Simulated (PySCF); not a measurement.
Molecule: `CC(C)(C)S(=O)(=O)O`, C₄H₁₀O₃S.

Geometry (Å), atoms numbered from 1 in this order:
```xyz
18

C    -0.0287    0.4873    1.2056
C    -0.2842    0.1648   -0.2602
C    -1.6274   -0.5353   -0.4589
C    -0.1480    1.3882   -1.1574
S     0.9589   -1.0568   -0.7914
O     0.9965   -2.1606    0.1599
O     0.8087   -1.2901   -2.2125
O     2.3531   -0.2315   -0.5859
H    -0.7951    1.1949    1.5565
H    -0.0806   -0.4187    1.8255
H     0.9552    0.9583    1.3443
H    -2.4347    0.1472   -0.1534
H    -1.7784   -0.8058   -1.5134
H    -1.6932   -1.4480    0.1507
H    -0.9182    2.1234   -0.8786
H     0.8389    1.8587   -1.0440
H    -0.2867    1.1184   -2.2135
H     2.8186   -0.6640    0.1463
```

Geometry PBE0-D3(BJ)/def2-SVP throughout; GIAO in PySCF, gas phase, one conformer, non-relativistic; equivalent atoms averaged; basis pcSseg-1.

Task: How do the shifts δ (against TMS, CS2, H2O at the same level) depend on the functional? (ppm; last column core-seconds on shared hosts with different chips, so compare them loosely; the GGAs took longer than the global hybrids here, which isn't the general rule, and the cause wasn't traced)

Result: 
```tsv
functional	kind	C2	C1/C3/C4	S5	O6/O7	O8	H18	H9/H10/H11/H12/H13/H14/H15/H16/H17	core-s
HF	Hartree–Fock	55.1	22.0	342.9	175.2	161.9	4.24	1.41	15
PBE	GGA	68.6	25.9	353.3	236.3	205.7	3.91	1.41	40
BLYP	GGA	70.9	26.5	365.4	237.8	208.5	3.87	1.43	38
BP86	GGA	69.7	26.1	358.3	234.5	204.0	3.92	1.43	39
KT3	GGA	65.1	25.0	333.7	223.4	194.2	3.90	1.40	40
B3LYP	global hybrid	68.2	25.4	364.3	226.4	199.6	3.96	1.42	28
PBE0	global hybrid	65.3	24.7	352.8	221.8	194.5	4.00	1.39	26
WP04	global hybrid	73.3	25.2	352.8	218.9	190.2	4.26	1.44	28
BHandHLYP	global hybrid	63.8	24.1	358.6	208.9	186.6	4.08	1.41	24
```

Task: Which nucleus moves most, in ppm?

Result: O6/O7 (S=O oxygen): from 175.2 ppm with HF to 237.8 ppm with BLYP. The smallest spread is 0.05 ppm, at H9/H10/H11/H12/H13/H14/H15/H16/H17. Proton shifts span only some 12 ppm, so a few tenths of a ppm matter as much there as several ppm in carbon.
